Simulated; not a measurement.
The numbers below are computed, except where a source is named.
Ra XIX, configuration [Xe] 4f14 5d2.

Code: a radial shooting solver on a logarithmic mesh with Libxc functionals. Model: Dirac Kohn-Sham, PBE, spin-unpolarised, spherical densities, point nucleus; open shells are shared between the two j in proportion to 2j + 1.

Energy parts (hartree):
total: -24940.1384
kinetic: 29939.8740
electron-nucleus: -62878.6279
Hartree: 8426.1702
exchange-correlation: -427.5548

Orbitals (lengths in bohr, moments of r in powers of bohr; <r^-3> diverges for s and p1/2):
| orbital | occ. | eigenvalue (hartree) | <r> | <r^2> | <r^4> | <r^-3> | small-component weight |
|---|---|---|---|---|---|---|---|
| 1s1/2 | 2 | -3836.786 | 0.01455 | 0.0002958 | 2.468e-07 | - | 1.15e-01 |
| 2s1/2 | 2 | -715.7320 | 0.06041 | 0.004391 | 0.00003425 | - | 2.69e-02 |
| 2p1/2 | 2 | -689.5252 | 0.04920 | 0.003055 | 0.00001986 | - | 2.70e-02 |
| 2p3/2 | 4 | -576.4393 | 0.05889 | 0.004226 | 0.00003507 | 30090 | 2.32e-02 |
| 3s1/2 | 2 | -187.7303 | 0.1571 | 0.02838 | 0.001222 | - | 9.17e-03 |
| 3p1/2 | 2 | -175.8813 | 0.1479 | 0.02562 | 0.001046 | - | 9.11e-03 |
| 3p3/2 | 4 | -150.1093 | 0.1654 | 0.03181 | 0.001584 | 7329 | 8.01e-03 |
| 3d3/2 | 4 | -131.1292 | 0.1430 | 0.02400 | 0.001015 | 1298 | 7.90e-03 |
| 3d5/2 | 6 | -125.7829 | 0.1482 | 0.02566 | 0.001145 | 1024 | 7.61e-03 |
| 4s1/2 | 2 | -56.11044 | 0.3427 | 0.1327 | 0.02526 | - | 3.28e-03 |
| 4p1/2 | 2 | -50.84722 | 0.3419 | 0.1331 | 0.02602 | - | 3.18e-03 |
| 4p3/2 | 4 | -44.24472 | 0.3770 | 0.1614 | 0.03802 | 1896 | 2.75e-03 |
| 4d3/2 | 4 | -35.79149 | 0.3755 | 0.1625 | 0.04075 | 312.1 | 2.55e-03 |
| 4d5/2 | 6 | -34.55840 | 0.3861 | 0.1715 | 0.04531 | 240.2 | 2.45e-03 |
| 4f5/2 | 6 | -23.48348 | 0.3789 | 0.1684 | 0.05061 | 57.72 | 2.11e-03 |
| 4f7/2 | 8 | -23.17221 | 0.3842 | 0.1729 | 0.05321 | 54.37 | 2.07e-03 |
| 5s1/2 | 2 | -21.47440 | 0.7027 | 0.5502 | 0.4163 | - | 1.09e-03 |
| 5p1/2 | 2 | -19.41746 | 0.7274 | 0.5914 | 0.4860 | - | 1.02e-03 |
| 5p3/2 | 4 | -17.73400 | 0.7890 | 0.6948 | 0.6667 | 492.9 | 9.02e-04 |
| 5d3/2 | 0.8 | -14.57106 | 0.8517 | 0.8145 | 0.9354 | 73.73 | 7.73e-04 |
| 5d5/2 | 1.2 | -14.28069 | 0.8694 | 0.8484 | 1.013 | 57.30 | 7.50e-04 |

The highest occupied level is 5d5/2 at -388.60 eV. The density falls to 0.001 e/bohr^3 at r = 1.85 bohr. For comparison, the ionisation energy in NIST's Atomic Spectra Database is 409 eV (theoretical). In exact Kohn-Sham theory the highest level is minus the ionisation energy, but local and semilocal functionals leave it too shallow, through self-interaction and a potential that decays too fast; potentials with the right tail come closer. Summed over all electrons, <r^2> = 12.50 bohr^2, which gives a Langevin (diamagnetic) susceptibility term of -9.9 x 10^-6 cm^3/mol.

Beside tabulated values, note that spin-unpolarised runs miss the spin-polarisation part of the exchange energy of open shells.

The run behind this took 0.18 s of wall time on one thread (processor not recorded).
